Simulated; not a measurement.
Results of a calculation; reference values are marked as such.
Polarisability of the radium ion Ra+, [Rn] 7s1, at imaginary frequency. Level of theory: scalar-relativistic Kohn-Sham, LDA (Slater exchange, Perdew-Wang correlation), spin-polarised, spherical densities, finite nucleus; open shells are filled with parallel spins first (spin-orbit coupling, left out, can overturn this in heavy ions); Fermi nuclear charge, rms radius 5.7211 fm (a radial shooting solver on a logarithmic mesh with Libxc functionals). Response by self-consistent Sternheimer equations with the Hartree and adiabatic LDA kernel, the relativistic mass of each level held fixed and spin-orbit coupling left out.

| w (hartree) | alpha1(iw) (bohr^3) | alpha2(iw) (bohr^5) |
|---|---|---|
| 0.00266 | 94.67 | 2668 |
| 0.0143 | 93.57 | 2547 |
| 0.0360 | 87.90 | 2064 |
| 0.0697 | 73.97 | 1381 |
| 0.118 | 54.32 | 879.7 |
| 0.186 | 36.69 | 572.3 |
| 0.280 | 24.69 | 370.6 |
| 0.413 | 17.08 | 233.7 |
| 0.605 | 11.83 | 142.8 |
| 0.892 | 7.819 | 83.42 |
| 1.35 | 4.763 | 45.18 |
| 2.12 | 2.634 | 21.73 |
| 3.59 | 1.273 | 8.764 |
| 6.94 | 0.4729 | 2.668 |
| 17.5 | 0.1086 | 0.4642 |

Static values: alpha1 = 94.72 bohr^3 (14.04 angstrom^3; uncoupled 127.6), alpha2 = 2672 bohr^5, alpha3 = 29880 bohr^7. C6 = 1057, C8 = 103300, triple-dipole C9 = 67270 atomic units. One-pole (London) frequency 4 C6 / (3 alpha1^2) = 0.157 hartree, against 0.301 for minus the highest occupied eigenvalue.

Timing: the run behind this took 3.8 s (wall time) on one thread (processor not recorded).
